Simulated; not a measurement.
`F[CH2][GaH][SiH2]Cl`. Charge 0, multiplicity 1.

```xyz
10

F     0.6258    2.1642   -0.0484
C     1.4903    1.1430    0.3330
Ga    0.5564   -0.6120    0.4487
Si   -1.7300   -0.7707   -0.3100
Cl   -1.5175   -1.1487   -2.3445
H     2.3094    1.1000   -0.3949
H     1.9353    1.4160    1.2973
H     1.3794   -1.8628    0.9316
H    -2.5357    0.4687   -0.1731
H    -2.5134   -1.8978    0.2602
```

Task: What are the harmonic wavenumbers in cm⁻¹ at PBE0-D4/def2-TZVP (finite differences of forces, unscaled)? (Best estimate.)

Result: the program gave: 13, 59, 72, 94, 255, 333, 381, 443, 522, 547, 614, 643, 677, 793, 939, 1052, 1242, 1268, 1449, 1950, 2215, 2232, 3024, 3074.

Wall-clock time of a run on this molecule: PBE0-D4/def2-TZVP vibrational analysis, 4.7 min. It ran on 4 threads (processor not recorded). Development build of the program.
